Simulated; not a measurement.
`CC[Si]O` + H₂ → `CC` + `O[SiH]`  (hydrogenolysis of a C–Si bond)

Program: an electronic-structure code. Geometries: PBE0-D4/def2-TZVP. ΔE: electronic, gas phase. CCSD(T)/CBS is the MP2 limit (def2-TZVPP, def2-QZVPP) plus CCSD(T) − MP2 in def2-TZVPP, frozen cores. This one scheme is used for every species. One conformer a species, not always the lowest.

| species | HF/def2-SVP energy (Eh) |
| --- | --- |
| `CC[Si]O` | -442.81347 |
| H₂ | -1.12893 |
| `CC` | -79.17500 |
| `O[SiH]` | -364.79004 |

Problem. Work out ΔE.

Solution. ΔE = (-79.17500) + (-364.79004) − (-442.81347) − (-1.12893) = -0.02264 Eh = -59.4 kJ/mol. CCSD(T)/CBS gives -20.9 kJ/mol.

Problem. What do rigid-rotor, harmonic-oscillator terms from PBE0-D4/def2-TZVP frequencies (298.15 K, 1 bar) make of the CCSD(T)/CBS value? (An estimate is asked.)

Solution. The program gave: ΔZPE = +17.8 kJ/mol, ΔH = -7.3 kJ/mol, ΔS = 23 J/(mol·K), ΔG = -14.1 kJ/mol.

Largest T1 diagnostic among the species: 0.016.

In def2-TZVPP, CCSD(T) changes the Hartree–Fock value by +29.5 kJ/mol (the triples alone add +6.0 kJ/mol) and MP2 changes it by +36.3 kJ/mol. Leaving LDA and LC-ωPBE aside and taking each functional with its dispersion term where it has one, the values, not all of them listed here, spread over 18.5 kJ/mol, from B2PLYP to revPBE-D4. LDA lies +13.3 kJ/mol from PBE without D4. From BLYP to BHLYP (50 % exact exchange), in def2-TZVPP and without D4, ΔE moves by −5.1 kJ/mol.

Wall-clock times of runs on species here (2 to 10 atoms): CCSD(T)/def2-SVP single point (4 runs), 0.1 to 1.9 s each on 2 to 4 threads; PBE-D4/def2-TZVPP single point (4 runs), 0.1 to 1.6 s each on 2 to 4 threads; CCSD(T)/def2-TZVPP single point (4 runs), 0.1 to 47 s each on 2 to 4 threads; MP2/def2-QZVPP single point, 14 s on 4 threads. The processor was Arm Neoverse V2 (where recorded). Some hosts were shared with other jobs. The program was a development build.
